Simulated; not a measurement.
Neutral radon, 86 electrons, occupied as [Xe] 4f14 5d8 6s2 6p6 7s2 (not the ground configuration).

All-electron calculation, Dirac Kohn-Sham, BP86, spin-unpolarised, spherical densities, finite nucleus; open shells fill j = l - 1/2 first; Fermi nuclear charge, rms radius 5.6915 fm. Program: a radial shooting solver on a logarithmic mesh with Libxc functionals.

Energy parts (Ry):
total: -47221.5542
kinetic: 55941.6534
electron-nucleus: -120174.1681
Hartree: 17862.3088
exchange-correlation: -851.3482

Orbitals (lengths in bohr, moments of r in powers of bohr; <r^-3> diverges for s and p1/2; r(max) is where P^2 peaks):
| orbital | occ. | eigenvalue (Ry) | <r^-3> | r(max) | small-component weight |
|---|---|---|---|---|---|
| 1s1/2 | 2 | -7231.408 | - | 0.009126 | 1.09e-01 |
| 2s1/2 | 2 | -1317.011 | - | 0.05366 | 2.53e-02 |
| 2p1/2 | 2 | -1267.973 | - | 0.03889 | 2.55e-02 |
| 2p3/2 | 4 | -1065.756 | 27710 | 0.04707 | 2.21e-02 |
| 3s1/2 | 2 | -324.1999 | - | 0.1511 | 8.61e-03 |
| 3p1/2 | 2 | -301.7733 | - | 0.1403 | 8.56e-03 |
| 3p3/2 | 4 | -256.0366 | 6676 | 0.1567 | 7.57e-03 |
| 3d3/2 | 4 | -219.3431 | 1179 | 0.1212 | 7.46e-03 |
| 3d5/2 | 6 | -209.7670 | 940.7 | 0.1257 | 7.20e-03 |
| 4s1/2 | 2 | -78.50198 | - | 0.3380 | 3.03e-03 |
| 4p1/2 | 2 | -68.58277 | - | 0.3347 | 2.93e-03 |
| 4p3/2 | 4 | -57.08275 | 1691 | 0.3673 | 2.55e-03 |
| 4d3/2 | 4 | -40.95997 | 274.8 | 0.3568 | 2.35e-03 |
| 4d5/2 | 6 | -38.81668 | 213.9 | 0.3665 | 2.25e-03 |
| 4f5/2 | 6 | -17.77395 | 49.75 | 0.3185 | 1.90e-03 |
| 4f7/2 | 8 | -17.25527 | 46.93 | 0.3228 | 1.86e-03 |
| 5s1/2 | 2 | -16.25726 | - | 0.7193 | 8.95e-04 |
| 5p1/2 | 2 | -12.63169 | - | 0.7465 | 8.08e-04 |
| 5p3/2 | 4 | -10.17263 | 359.8 | 0.8186 | 6.88e-04 |
| 5d3/2 | 4 | -4.89650 | 45.46 | 0.9093 | 5.12e-04 |
| 5d5/2 | 4 | -4.54810 | 34.94 | 0.9345 | 4.86e-04 |
| 6s1/2 | 2 | -2.42875 | - | 1.584 | 2.02e-04 |
| 6p1/2 | 2 | -1.46347 | - | 1.760 | 1.55e-04 |
| 6p3/2 | 4 | -1.09420 | 52.17 | 1.960 | 1.23e-04 |
| 7s1/2 | 2 | -0.24558 | - | 4.178 | 2.50e-05 |
| 6d3/2 | 0 | -0.12700 | 2.343 | 2.992 | 3.62e-05 |
| 6d5/2 | 0 | -0.10984 | 1.669 | 3.159 | 3.21e-05 |
| 7p1/2 | 0 | -0.10191 | - | 5.349 | 1.40e-05 |
| 7p3/2 | 0 | -0.07442 | 3.976 | 5.987 | 1.14e-05 |

The highest occupied level is 7s1/2 at -3.341 eV. The density falls to 0.001 e/bohr^3 at r = 5.57 bohr. Summed over all electrons, <r^2> = 113.4 bohr^2, which gives a Langevin (diamagnetic) susceptibility term of -89.8 x 10^-6 cm^3/mol.

Cost: the calculation behind this needed 0.25 s on one thread (processor not recorded).
